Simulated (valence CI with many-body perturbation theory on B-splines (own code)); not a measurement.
Forbidden lines of At⁷⁹⁺

Level of theory: relativistic CI+MBPT: four valence electrons over a frozen Dirac-Fock core [He], radial functions for each j: 11 s, 11 p, 9 d, 7 f, 5 g, 2 h, 1 i, with the one-electron correlation potential Σ1, the two-electron term Σ2, the three-electron term Σ3, Breit, model QED; selected CI, second order for the rest (own B-spline code, finite nucleus).

The last digits are not significant, and no measured levels were compared; by estimate large intervals hold to a few tenths of a per cent, small ones and those within an open d or f shell to about a per cent. Among the levels kept, up to 270 cm⁻¹ of a level comes from second order outside the variational space, and about a tenth of that is noise between levels of different J, which matters for small intervals.

Lines 1 to 50 of 62 in falling wavelength, among levels below 18805 eV, chosen from the decays that carry over 1 % of a level's rate. Wavelengths and rates use the calculated energies. Electric multipoles are in the length gauge, E1 and E2 with the static RPA response of the core. Weak lines are less certain than strong ones. Lines between different terms over intervals too small for the method are left out, as are lines whose strength nearly cancels. The highest levels of a list are the least certain.

Levels are named by their leading jj configuration (3d3/2^4 stands for four electrons in 3d with j = 3/2), which in mixed levels can hold well under half, so a name can repeat and another be missing. Letters in brackets count levels of one name in rising energy.

```
λ vac (nm)                           Upper                       Lower  Type   A (s⁻¹)  Branch %
    0.4626      (2s 2p1/2 2p3/2^2) J=2 [a]      (2s 2p1/2^2 2p3/2) J=2    M1  1.33e+11       1.1
    0.4570          (2s^2 2p1/2 2p3/2) J=1          (2s^2 2p1/2^2) J=0    M1  1.18e+11     100.0
    0.4540          (2s^2 2p1/2 2p3/2) J=2          (2s^2 2p1/2^2) J=0    E2  1.15e+09     100.0
    0.4509              (2s^2 2p3/2^2) J=2      (2s^2 2p1/2 2p3/2) J=2    M1  9.15e+10      20.5
    0.4480              (2s^2 2p3/2^2) J=2      (2s^2 2p1/2 2p3/2) J=1    M1  9.08e+10      20.4
    0.4358              (2s^2 2p3/2^2) J=0      (2s^2 2p1/2 2p3/2) J=1    M1  1.94e+11      40.6
    0.1050          (2s 2p1/2^2 3p1/2) J=0      (2s 2p1/2^2 2p3/2) J=1    M1  2.51e+11       2.4
    0.1043          (2s^2 2p3/2 3p1/2) J=2          (2s^2 2p3/2^2) J=0    E2  1.30e+12       8.9
    0.1041          (2s^2 2p1/2 3p1/2) J=1      (2s^2 2p1/2 2p3/2) J=2    E2  3.38e+12      43.5
    0.1041          (2s^2 2p1/2 3p1/2) J=1      (2s^2 2p1/2 2p3/2) J=2    M1  2.14e+11       2.8
    0.1041          (2s 2p1/2^2 3p1/2) J=0      (2s 2p1/2^2 2p3/2) J=2    E2  6.72e+12      62.9
    0.1039          (2s^2 2p1/2 3p1/2) J=1      (2s^2 2p1/2 2p3/2) J=1    E2  3.38e+12      43.6
    0.1036          (2s^2 2p3/2 3p1/2) J=1          (2s^2 2p3/2^2) J=2    E2  3.41e+12      21.2
    0.1036          (2s^2 2p3/2 3p1/2) J=1          (2s^2 2p3/2^2) J=2    M1  2.12e+11       1.3
    0.1036          (2s^2 2p3/2 3p1/2) J=2          (2s^2 2p3/2^2) J=2    E2  4.72e+12      32.5
    0.1036          (2s^2 2p1/2 3p1/2) J=0      (2s^2 2p1/2 2p3/2) J=2    E2  6.70e+12      50.2
    0.1034          (2s^2 2p1/2 3p1/2) J=0      (2s^2 2p1/2 2p3/2) J=1    M1  2.47e+11       1.9
   0.09858          (2s^2 2p3/2 3d5/2) J=4  (2s 2p1/2 2p3/2^2) J=2 [b]    E2  1.33e+11       2.5
   0.09839      (2s 2p1/2 2p3/2 3p3/2) J=4  (2s 2p1/2 2p3/2^2) J=2 [b]    E2  1.45e+11       1.9
   0.09767          (2s^2 2p3/2 3d5/2) J=4      (2s 2p1/2 2p3/2^2) J=3    E2  1.03e+12      19.0
   0.09754  (2s 2p1/2 2p3/2 3p3/2) J=0 [b]  (2s 2p1/2 2p3/2^2) J=2 [b]    E2  3.86e+12       5.3
   0.09753  (2s 2p1/2 2p3/2 3p3/2) J=3 [a]  (2s 2p1/2 2p3/2^2) J=2 [a]    E2  2.19e+12       3.1
   0.09753          (2s^2 2p3/2 3p3/2) J=2          (2s^2 2p3/2^2) J=0    E2  1.38e+12       6.0
   0.09749      (2s 2p1/2 2p3/2 3p3/2) J=4      (2s 2p1/2 2p3/2^2) J=3    E2  1.19e+12      15.2
   0.09743  (2s 2p1/2 2p3/2 3p3/2) J=1 [d]  (2s 2p1/2 2p3/2^2) J=2 [b]    E2  2.19e+12       1.8
   0.09738  (2s 2p1/2 2p3/2 3p3/2) J=1 [d]  (2s 2p1/2 2p3/2^2) J=1 [a]    E2  1.96e+12       1.6
   0.09737          (2s 2p1/2^2 3p3/2) J=2      (2s 2p1/2^2 2p3/2) J=2    E2  2.29e+12       1.6
   0.09732          (2s^2 2p1/2 3p3/2) J=2      (2s^2 2p1/2 2p3/2) J=2    E2  2.38e+12      16.8
   0.09731          (2s^2 2p3/2 3d5/2) J=4  (2s 2p1/2 2p3/2^2) J=2 [a]    E2  6.60e+10       1.2
   0.09731          (2s^2 2p1/2 3p3/2) J=1      (2s^2 2p1/2 2p3/2) J=2    E2  1.72e+12      15.8
   0.09723          (2s^2 2p3/2 3p3/2) J=3          (2s^2 2p3/2^2) J=2    E2  2.72e+12      12.5
   0.09722          (2s^2 2p3/2 3p3/2) J=1          (2s^2 2p3/2^2) J=2    E2  2.73e+12      11.5
   0.09719          (2s^2 2p1/2 3p3/2) J=2      (2s^2 2p1/2 2p3/2) J=1    E2  1.04e+12       7.3
   0.09718          (2s^2 2p1/2 3p3/2) J=1      (2s^2 2p1/2 2p3/2) J=1    E2  1.72e+12      15.8
   0.09669          (2s^2 2p3/2 3p3/2) J=0          (2s^2 2p3/2^2) J=2    E2  6.97e+12      24.1
   0.09630  (2s 2p1/2 2p3/2 3p3/2) J=0 [b]  (2s 2p1/2 2p3/2^2) J=2 [a]    E2  9.42e+11       1.3
   0.09510          (2s^2 2p3/2 3d5/2) J=4          (2s^2 2p3/2^2) J=2    M2  1.31e+11       2.4
   0.09493      (2s 2p1/2 2p3/2 3p3/2) J=4          (2s^2 2p3/2^2) J=2    M2  1.18e+11       1.5
   0.08055  (2s 2p1/2 2p3/2 3p3/2) J=3 [a]      (2s 2p1/2^2 2p3/2) J=2    E2  9.94e+11       1.4
   0.08040          (2s^2 2p3/2 3d5/2) J=4      (2s 2p1/2^2 2p3/2) J=2    E2  8.66e+11      16.0
   0.08028      (2s 2p1/2 2p3/2 3p3/2) J=4      (2s 2p1/2^2 2p3/2) J=2    E2  2.93e+12      37.4
   0.08019  (2s 2p1/2 2p3/2 3p3/2) J=1 [d]      (2s 2p1/2^2 2p3/2) J=1    E2  2.20e+12       1.8
   0.08014          (2s^2 2p1/2 3p3/2) J=2          (2s^2 2p1/2^2) J=0    E2  3.47e+12      24.5
   0.08014          (2s^2 2p1/2 3p3/2) J=1          (2s^2 2p1/2^2) J=0    M1  1.46e+11       1.3
   0.07998          (2s^2 2p3/2 3p3/2) J=3      (2s^2 2p1/2 2p3/2) J=2    E2  1.77e+12       8.1
   0.07998          (2s^2 2p3/2 3p3/2) J=1      (2s^2 2p1/2 2p3/2) J=2    E2  3.80e+12      15.9
   0.07989          (2s^2 2p3/2 3p3/2) J=3      (2s^2 2p1/2 2p3/2) J=1    E2  2.61e+12      12.0
   0.07988          (2s^2 2p3/2 3p3/2) J=1      (2s^2 2p1/2 2p3/2) J=1    E2  4.36e+11       1.8
   0.07979          (2s^2 2p3/2 3p3/2) J=2      (2s^2 2p1/2 2p3/2) J=2    E2  3.03e+12      13.1
   0.07970          (2s^2 2p3/2 3p3/2) J=2      (2s^2 2p1/2 2p3/2) J=1    E2  1.31e+12       5.7
```

The run behind this took 3.3 min on one thread of Arm Neoverse V2. The host was shared with other jobs.
